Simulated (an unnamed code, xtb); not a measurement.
Final energies of Ga2Cl4, multiplicity 1 in kcal/mol relative to the start "direct bond, ends staggered", each level at its own relaxed geometry (xtb for GFN2-xTB, else the unnamed code in def2-TZVP; the unnamed code runs restricted). A star marks a level that ends at another structure (bonds, symmetry or shape) than PBE0-D3(BJ). An optimiser finds the nearest stationary point, so a lower structure may exist.

The structure taken as zero, at PBE0-D3(BJ)/def2-TZVP:

```xyz
6

Ga     0.0000     0.0000    -1.2221
Ga     0.0000     0.0000     1.2221
Cl     1.8079     0.0000    -2.3540
Cl    -1.8079     0.0000    -2.3540
Cl     0.0000     1.8079     2.3540
Cl     0.0000    -1.8079     2.3540
```
Charge 0, spin multiplicity 1.

Some of these ends are very flat (a mode under 20 cm⁻¹), so their symmetry is not resolved and earns no star.

```json
[
 {"start": "direct bond, ends staggered", "ends at PBE0-D3(BJ) as": "network as at the start; three-dimensional, 5 bonds (4 Cl with 1 neighbour, 2 Ga with 3 neighbours) [Cl][Ga]([Cl])[Ga]([Cl])[Cl] (D2d)", "GFN2-xTB": "0.0", "PBE0-D3(BJ)": "0.0"},
 {"start": "three ligands on one centre, atom Ga1", "ends at PBE0-D3(BJ) as": "network as at the start; three-dimensional, 5 bonds (4 Cl with 1 neighbour, 1 Ga with 2 neighbours, 1 Ga with 4 neighbours) (C3v)", "GFN2-xTB": "-5.2*", "PBE0-D3(BJ)": "5.7"}
]
```

* three ligands on one centre, atom Ga1, GFN2-xTB: network as at the start; three-dimensional, 5 bonds (4 Cl with 1 neighbour, 1 Ga with 2 neighbours, 1 Ga with 4 neighbours) (Cs); against PBE0-D3(BJ): Ga–Ga 2.79 against 2.66 Å; Cl–Ga 2.08/2.12 against 2.14/2.15 Å; sorted bond angles differing by up to 46°.

These singlets are restricted; the higher structures may have open shells.
